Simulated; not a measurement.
Cr(tmeda)(hfac)2 (C16H18CrF12N2O4). Total charge 0; triplet. Geometry r2SCAN-D4/def2-SVP.

```xyz
53

Cr   -0.021    0.033    0.017
N     1.011   -0.377   -1.842
C     0.079   -0.581   -2.968
C     1.933    0.721   -2.196
C     1.761   -1.619   -1.540
C     0.903   -2.592   -0.746
N     0.492   -2.001    0.550
C     1.592   -2.060    1.532
C    -0.671   -2.719    1.111
H     0.645   -0.802   -3.892
H    -0.506    0.337   -3.122
H    -0.623   -1.396   -2.759
H     2.500    0.465   -3.110
H     2.619    0.910   -1.362
H     1.345    1.632   -2.371
H     2.650   -1.331   -0.958
H     2.118   -2.096   -2.473
H     1.449   -3.542   -0.586
H    -0.016   -2.833   -1.302
H     1.833   -3.114    1.767
H     1.277   -1.554    2.455
H     2.486   -1.550    1.156
H    -0.408   -3.773    1.315
H    -0.971   -2.226    2.046
H    -1.512   -2.664    0.410
O    -0.469    1.803   -0.554
C    -1.569    2.176   -1.099
C    -1.580    3.649   -1.459
F    -0.607    3.909   -2.358
F    -1.347    4.417   -0.388
F    -2.744    4.035   -2.000
C    -2.674    1.361   -1.388
C    -2.639   -0.016   -1.165
C    -3.801   -0.896   -1.577
F    -4.166   -1.715   -0.580
F    -3.437   -1.683   -2.616
F    -4.877   -0.197   -1.958
O    -1.644   -0.701   -0.715
H    -3.570    1.808   -1.815
O     1.682    0.640    0.681
C     1.880    1.216    1.817
C     3.317    1.662    1.992
F     3.715    2.430    0.967
F     4.133    0.583    2.012
F     3.520    2.342    3.127
C     0.961    1.347    2.859
C    -0.348    0.857    2.745
C    -1.294    0.896    3.930
F    -2.428    1.541    3.631
F    -0.749    1.490    5.001
F    -1.630   -0.361    4.290
O    -0.873    0.320    1.704
H     1.275    1.821    3.788
```

Single mean-field runs in def2-SVP are fitted with def2-universal-jkfit. At HF/STO-3G, PBE-D4/def2-SVP, BLYP-D4/def2-SVP, r2SCAN-D4/def2-SVP and others the charge 0 triplet is spin-contaminated (final ⟨S²⟩ up to 3.52, 2.00 for a pure state).

(1) Estimate the α-spin orbital energies around the gap (eV) with HF/STO-3G, PBE-D4/def2-SVP, BLYP-D4/def2-SVP, r2SCAN-D4/def2-SVP, r2SCANh-D4/def2-SVP.

Results:

(1) 
```
orbital  HF/STO-3G  PBE-D4/def2-SVP  BLYP-D4/def2-SVP  r2SCAN-D4/def2-SVP  r2SCANh-D4/def2-SVP
HOMO−13     -11.83            -9.17             -9.03               -9.68               -10.24
HOMO−12     -11.83            -9.01             -8.86               -9.45               -10.08
HOMO−11     -11.78            -8.96             -8.78               -9.44               -10.02
HOMO−10     -11.76            -7.98             -7.80               -8.52                -9.25
 HOMO−9     -11.54            -7.88             -7.70               -8.36                -9.05
 HOMO−8     -11.49            -7.72             -7.53               -8.12                -8.71
 HOMO−7      -9.59            -7.46             -7.28               -7.88                -8.45
 HOMO−6      -9.54            -7.00             -6.84               -7.45                -8.06
 HOMO−5      -8.54            -6.76             -6.61               -7.20                -7.83
 HOMO−4      -8.00            -6.57             -6.36               -7.09                -7.81
 HOMO−3      -7.59            -6.26             -6.06               -6.70                -7.39
 HOMO−2      -7.47            -5.03             -4.82               -5.91                -6.96
 HOMO−1      -4.76            -4.96             -4.73               -5.91                -6.74
   HOMO      -4.55            -4.73             -4.54               -5.56                -6.37
   LUMO       5.06            -2.80             -2.63               -2.73                -2.40
 LUMO+1       5.86            -2.66             -2.49               -2.69                -2.39
 LUMO+2       6.44            -1.92             -1.63               -1.94                -1.54
 LUMO+3       7.08            -1.65             -1.37               -1.63                -1.23
 LUMO+4      10.39             0.00              0.08                0.46                 0.73
 LUMO+5      10.41             0.25              0.41                0.48                 0.90
 β HOMO      -7.43            -3.82             -3.65               -3.96                -4.22
 β LUMO       5.04            -3.26             -3.09               -3.48                -3.36
```

Timing: 5 timed runs behind this (inputs of 53 atoms) needed 6 to 16 s of wall time each (median 10 s), on one NVIDIA H100 GPU, with 2 threads of AMD EPYC 7R13. Among them: PBE-D4/def2-SVP single point, 6 s; BLYP-D4/def2-SVP single point, 9 s; r2SCAN-D4/def2-SVP single point, 10 s; r2SCANh-D4/def2-SVP single point, 16 s. Launch command: `dft run in.yaml --threads 2 --pin off --events-out ev --progress --plain --max-ram 22528MiB --backend cuda --devices 0, --max-vram 18GiB`. Each time covers all that its run computed. The hosts and some GPUs were shared, so the times are rough. The program was a development build.
